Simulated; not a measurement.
Ionisation ladder of cadmium, from Cd I to Cd XXII. Each ion is in the ground configuration listed by NIST, and IE = E(next ion) - E(this ion). Calculated with a radial shooting solver on a logarithmic mesh with Libxc functionals: Dirac Kohn-Sham, PBE, spin-unpolarised, spherical densities, finite nucleus; open shells fill j = l - 1/2 first; Fermi nuclear charge, rms radius 4.6087 fm.

| species | configuration | E (hartree) | IE, Delta-SCF (eV) | -e(HOMO) (eV) | HOMO | IE, NIST (eV) | kind | error (eV) |
|---|---|---|---|---|---|---|---|---|
| Cd I | [Kr] 4d10 5s2 | -5595.90857 | 9.274 | 5.660 | 5s1/2 | 8.994 | exp. | +0.280 |
| Cd II | [Kr] 4d10 5s1 | -5595.56777 | 17.126 | 13.057 | 5s1/2 | 16.908 | exp. | +0.218 |
| Cd III | [Kr] 4d10 | -5594.93839 | 37.698 | 30.153 | 4d5/2 | 37.47 | exp. | +0.230 |
| Cd IV | [Kr] 4d9 | -5593.55302 | 53.701 | 45.481 | 4d5/2 | 51 | theory | +2.701 |
| Cd V | [Kr] 4d8 | -5591.57953 | 70.929 | 62.125 | 4d5/2 | 68 | theory | +3.029 |
| Cd VI | [Kr] 4d7 | -5588.97295 | 89.234 | 79.911 | 4d5/2 | 87 | theory | +2.234 |
| Cd VII | [Kr] 4d6 | -5585.69366 | 108.51 | 98.719 | 4d5/2 | 105 | theory | +3.5 |
| Cd VIII | [Kr] 4d5 | -5581.70581 | 128.69 | 118.46 | 4d5/2 | 130 | theory | -1.4 |
| Cd IX | [Kr] 4d4 | -5576.97638 | 150.85 | 140.14 | 4d3/2 | 150 | theory | +0.9 |
| Cd X | [Kr] 4d3 | -5571.43256 | 172.80 | 161.70 | 4d3/2 | 173 | theory | -0.2 |
| Cd XI | [Kr] 4d2 | -5565.08232 | 195.50 | 184.03 | 4d3/2 | 195 | theory | +0.5 |
| Cd XII | [Kr] 4d1 | -5557.89790 | 218.92 | 207.09 | 4d3/2 | 218 | theory | +0.9 |
| Cd XIII | [Kr] | -5549.85285 | 306.19 | 293.25 | 4p3/2 | 305 | theory | +1.2 |
| Cd XIV | [Ar] 3d10 4s2 4p5 | -5538.60049 | 332.37 | 319.21 | 4p3/2 | 329 | theory | +3.4 |
| Cd XV | [Ar] 3d10 4s2 4p4 | -5526.38608 | 358.98 | 345.61 | 4p3/2 | 358 | theory | +1.0 |
| Cd XVI | [Ar] 3d10 4s2 4p3 | -5513.19395 | 385.96 | 372.41 | 4p3/2 | 385 | theory | +1.0 |
| Cd XVII | [Ar] 3d10 4s2 4p2 | -5499.01005 | 422.25 | 408.24 | 4p1/2 | 421 | theory | +1.3 |
| Cd XVIII | [Ar] 3d10 4s2 4p1 | -5483.49253 | 450.47 | 436.31 | 4p1/2 | 452.6 | semi-emp. | -2.1 |
| Cd XIX | [Ar] 3d10 4s2 | -5466.93802 | 519.18 | 504.58 | 4s1/2 | 513 | theory | +6.2 |
| Cd XX | [Ar] 3d10 4s1 | -5447.85845 | 548.76 | 533.87 | 4s1/2 | 546.2 | semi-emp. | +2.6 |
| Cd XXI | [Ar] 3d10 | -5427.69171 | 963.29 | 930.15 | 3d5/2 | 963 | theory | +0.3 |
| Cd XXII | [Ar] 3d9 | -5392.29163 | 1030.6 | 996.69 | 3d5/2 | 1026 | theory | +4.6 |

Reference values: NIST Atomic Spectra Database (exp. = measured, semi-emp. = semi-empirical, theory = theoretical value adopted there). Errors are taken from the NIST values before rounding. The ionisation energy per charge of the ion left behind rises most, in proportion, at Cd XXI ([Ar] 3d10), from 27.438 to 45.871 eV. Against the entries that are not theoretical the mean signed error is +1.0 % and the largest +3.1 %. Spin polarisation and multiplet splitting are left out, so open shells lie too high by an amount that depends on their filling.

Beside tabulated values, note that spin-unpolarised runs miss the spin-polarisation part of the exchange energy of open shells.

Cost: 23 timed runs behind this needed 0.1 to 0.16 s of wall time each (median 0.14 s), on one thread (processor not recorded).
